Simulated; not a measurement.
Cm I, configuration [Rn] 5f(up 3.5, down 3.5) 6d(up 0.5, down 0.5) 7s2 (fractional occupations, a model configuration).

All-electron calculation, scalar-relativistic Kohn-Sham, PBE, spin-polarised, spherical densities, point nucleus. Program: a radial shooting solver on a logarithmic mesh with Libxc functionals.

Energy parts (hartree):
total: -31225.6579
kinetic: 37515.9062
electron-nucleus: -79763.6008
Hartree: 11532.0295
exchange-correlation: -509.9929

Orbitals (lengths in bohr, moments of r in powers of bohr):
| orbital | occ. | eigenvalue (hartree) | <r^2> |
|---|---|---|---|
| 1s | 2 | -4740.145 | 0.0002308 |
| 2s | 2 | -901.0963 | 0.003430 |
| 2p | 6 | -735.8867 | 0.003149 |
| 3s | 2 | -230.7192 | 0.02199 |
| 3p | 6 | -185.3674 | 0.02404 |
| 3d | 10 | -148.8327 | 0.02010 |
| 4s | 2 | -60.35512 | 0.1006 |
| 4p | 6 | -45.58180 | 0.1189 |
| 4d | 10 | -31.68644 | 0.1291 |
| 4f | 14 | -17.28367 | 0.1250 |
| 5s | 2 | -13.75615 | 0.4196 |
| 5p | 6 | -9.09518 | 0.5377 |
| 5d | 10 | -4.44826 | 0.7343 |
| 5f | 7 | -0.24988 | 1.875 |
| 6s | 2 | -2.05989 | 2.016 |
| 6p | 6 | -0.95365 | 3.190 |
| 6d | 1 | -0.07375 | 12.62 |
| 7s | 2 | -0.16636 | 16.61 |

The highest occupied level is 6d at -2.007 eV. Summed over all electrons, <r^2> = 97.92 bohr^2, which gives a Langevin (diamagnetic) susceptibility term of -77.6 x 10^-6 cm^3/mol.

Run time: the calculation behind this took 0.44 s of wall time on one thread (processor not recorded).
